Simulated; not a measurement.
All-electron atom: At75+ in [Ne]. Method: Dirac Kohn-Sham, PBE, spin-unpolarised, spherical densities, finite nucleus; Fermi nuclear charge, rms radius 5.5391 fm; computed with a radial shooting solver on a logarithmic mesh with Libxc functionals.

Spin-orbit splittings of the eigenvalues, e(l+1/2) - e(l-1/2), with zeta = 2 splitting/(2l+1) and mean radii in bohr:

| shell | occ. | splitting (eV) | zeta (eV) | <r> j=l-1/2 | <r> j=l+1/2 |
|---|---|---|---|---|---|
| 2p | 6 | 2692 | 1795 | 0.05110 | 0.06001 |
| 3p | 0 | 752.0 | 501.3 | 0.1407 | 0.1536 |
| 3d | 0 | 174.7 | 69.89 | 0.1304 | 0.1344 |

The calculation behind this needed 0.07 s on one thread (processor not recorded).
